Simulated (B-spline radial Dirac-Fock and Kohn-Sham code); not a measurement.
**Scattering functions of Bk⁶⁰⁺**

System: the Bk⁶⁰⁺ ion, 1s2 2s2 2p6 3s2 3p6 3d10 4s2 4p6 4d1.

These are calculated numbers from a radial atomic solver; the model is configuration-average Dirac-Fock orbitals. f₀ is the Fourier transform of the spherical electron density, S the Waller-Hartree incoherent function, and s = sin θ/λ. The electron scattering factor follows from the Mott-Bethe formula f_e = 0.023934 Å⁻¹·(Z − f₀)/s².

| s (Å⁻¹) | f₀ | S | f_e (Å) |
| --- | --- | --- | --- |
| 0 | 37.000 | 0.000 | – |
| 0.05 | 36.978 | 0.021 | 574.624 |
| 0.1 | 36.913 | 0.084 | 143.812 |
| 0.15 | 36.805 | 0.189 | 64.031 |
| 0.2 | 36.655 | 0.333 | 36.108 |
| 0.25 | 36.463 | 0.516 | 23.182 |
| 0.3 | 36.231 | 0.735 | 16.161 |
| 0.35 | 35.960 | 0.989 | 11.926 |
| 0.4 | 35.652 | 1.274 | 9.177 |
| 0.45 | 35.309 | 1.588 | 7.291 |
| 0.5 | 34.932 | 1.927 | 5.942 |
| 0.6 | 34.088 | 2.672 | 4.183 |
| 0.7 | 33.139 | 3.483 | 3.119 |
| 0.8 | 32.104 | 4.339 | 2.427 |
| 0.9 | 31.005 | 5.219 | 1.950 |
| 1 | 29.862 | 6.108 | 1.607 |
| 1.1 | 28.695 | 6.994 | 1.351 |
| 1.2 | 27.521 | 7.867 | 1.155 |
| 1.4 | 25.218 | 9.557 | 0.877 |
| 1.6 | 23.054 | 11.153 | 0.691 |
| 1.8 | 21.089 | 12.646 | 0.561 |
| 2 | 19.347 | 14.028 | 0.465 |
| 2.5 | 15.888 | 16.980 | 0.311 |
| 3 | 13.327 | 19.316 | 0.223 |
| 3.5 | 11.251 | 21.276 | 0.168 |
| 4 | 9.495 | 23.012 | 0.131 |
| 5 | 6.941 | 25.951 | 0.086 |
| 6 | 5.555 | 28.233 | 0.061 |

f₀ starts at the number of electrons, 37, and has fallen to half at s ≈ 2.12 Å⁻¹. The sum of ⟨r²⟩ over the electrons is 1.182 bohr². For an ion f_e diverges as s goes to zero, because of the net charge.
